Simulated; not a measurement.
C2H6GeS (`S=C[CH2][GeH3]`), relaxed with RKS PBE-D4/def2-SVP from a rough embedded geometry. The force threshold is 0.03 eV/Å; the program also tests the step.

Charge 0, multiplicity 1.

Start:

```xyz
10

S    -0.831   -1.791    1.360
C    -0.813   -1.316    0.015
C     0.344   -0.526   -0.429
Ge    0.348    1.307    0.213
H    -1.548   -1.639   -0.704
H     1.314   -0.999   -0.153
H     0.375   -0.441   -1.574
H     0.369    1.252    1.776
H    -1.049    2.011   -0.220
H     1.490    2.142   -0.284
```

| step | energy (eV) | largest force (eV/Å) | largest move (Å) |
| --- | --- | --- | --- |
| 1 | -69494.7698 | 8.940 | 0.000 |
| 2 | -69496.0079 | 3.948 | 0.195 |
| 3 | -69496.2380 | 1.530 | 0.198 |
| 4 | -69496.3463 | 0.629 | 0.200 |
| 5 | -69496.3955 | 0.552 | 0.140 |
| 6 | -69496.4280 | 0.364 | 0.200 |
| 7 | -69496.4338 | 0.107 | 0.020 |
| 8 | -69496.4357 | 0.058 | 0.057 |
| 9 | -69496.4361 | 0.011 | 0.018 |

End:

```xyz
10

S    -0.850   -2.232    1.374
C    -0.763   -1.314    0.021
C     0.420   -0.559   -0.447
Ge    0.282    1.338    0.194
H    -1.672   -1.186   -0.611
H     1.363   -0.962   -0.027
H     0.473   -0.501   -1.554
H     0.360    1.333    1.739
H    -1.069    1.937   -0.272
H     1.456    2.147   -0.417
```

Hardware: 4 threads of a server CPU on a shared host. Wall time 9 s, peak host memory 0.18 GiB.
